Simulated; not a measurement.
Reaction (formal exchange of groups at a B–O bond): `NB(Cl)O[SiH3]` + `SCCS` → `NB(S)Cl` + `[SiH3]OCCS`

Calculated with an electronic-structure code (gas phase, PBE0-D4/def2-TZVP geometries, no zero-point term in ΔE). CCSD(T)/CBS is the MP2 limit (def2-TZVPP, def2-QZVPP) plus CCSD(T) − MP2 in def2-TZVPP, frozen cores. This one scheme is used for every species. DFT in def2-TZVPP. B3LYP here is the variant with VWN-RPA as its local correlation; programs differ in this. Each species was taken in one conformer, which may not be the lowest.

`NB(Cl)O[SiH3]`:

Cartesian coordinates in Å:
```
N -1.424 -0.884 -0.368
B -0.209 -0.634 -1.012
Cl 0.058 -1.353 -2.618
O 0.788 0.124 -0.491
Si 1.078 0.984 0.876
H -1.650 -0.514 0.538
H -2.140 -1.450 -0.784
H 1.330 2.397 0.508
H 2.264 0.413 1.558
H -0.095 0.917 1.793
```

`SCCS`:

Cartesian coordinates in Å:
```
S 1.334 -0.089 1.410
C 0.571 0.748 0.001
C -0.276 -0.145 -0.886
S -1.768 -0.797 -0.098
H 0.213 -0.208 2.140
H 1.413 1.139 -0.578
H -0.006 1.601 0.360
H 0.312 -0.974 -1.280
H -0.644 0.435 -1.738
H -1.149 -1.709 0.669
```

`NB(S)Cl`:

Cartesian coordinates in Å:
```
N 0.306 -0.554 -0.743
B 0.230 0.011 0.525
S -0.984 1.252 1.049
Cl 1.396 -0.496 1.759
H 1.004 -1.240 -0.973
H -0.316 -0.321 -1.497
H -1.636 1.347 -0.121
```

`[SiH3]OCCS`:

Z-matrix (Å, degrees):
```
Si
O 1 1.645
H 1 1.480 2 106.4
H 1 1.489 2 110.8 3 120.1
H 1 1.490 2 110.7 3 -120.0
C 2 1.412 1 122.6 3 179.7
C 6 1.512 2 108.6 1 179.9
H 6 1.099 2 110.4 1 -59.8
H 6 1.097 2 111.0 1 59.4
S 7 1.806 6 112.6 2 -178.1
H 7 1.092 6 109.7 2 -60.9
H 7 1.091 6 110.7 2 57.6
H 10 1.343 7 96.9 6 -68.3
```

```csv
level,ΔE (kJ/mol)
PBE-D4,84.5
r2SCAN-D4,89.3
PBE0-D4,88.3
B3LYP-D4,92.1
B2PLYP,90.6
HF/def2-TZVPP,94.5
MP2/def2-QZVPP,95.8
CCSD/CBS(def2),94.7
```

(1) What does CCSD(T)/CBS give? (An estimate is asked.)

Largest T1 diagnostic among the species: 0.011.

Results:

(1) The calculation gave: +93.7 kJ/mol. The listed levels differ from it by -9.2, -4.4, -5.4, -1.6, -3.1, 0.8, 2.1, 1.0 kJ/mol.

The D4 term adds +3.7 kJ/mol with B3LYP and +1.9 kJ/mol with PBE0; it sums over pairs of atoms, weighted by their polarisabilities, and B3LYP, whose exchange is more repulsive, gets the larger term. From PBE to PBE0 (25 % exact exchange), in def2-TZVPP and without D4, ΔE moves by +4.1 kJ/mol.

CCSD(T)/CBS has its own doubt, a few kJ/mol and more with outer-core shells, so smaller differences from it don't rank the levels.

Wall times of runs on species here (7 to 13 atoms): PBE-D4/def2-TZVPP single point (4 runs), 1.7 to 3.7 s each on 2 to 4 threads; r2SCAN-D4/def2-TZVPP single point (4 runs), 3.3 to 7.5 s each on 2 to 4 threads; B3LYP-D4/def2-TZVPP single point (4 runs), 3.1 to 8 s each on 2 to 4 threads; MP2/def2-QZVPP single point (2 runs), 20 to 41 s each on 4 threads; PBE0-D4/def2-TZVP relaxation (4 runs), 16 to 61 s each on 2 to 4 threads, plus one NVIDIA H100 GPU for one of the runs; PBE0-D4/def2-TZVP vibrational analysis (3 runs), 61 s to 4.7 min each on 2 to 4 threads. They ran on AMD EPYC 7R13 or Arm Neoverse V1 (where recorded). Some hosts and some GPUs were shared, so the times are rough. The program was a development build.
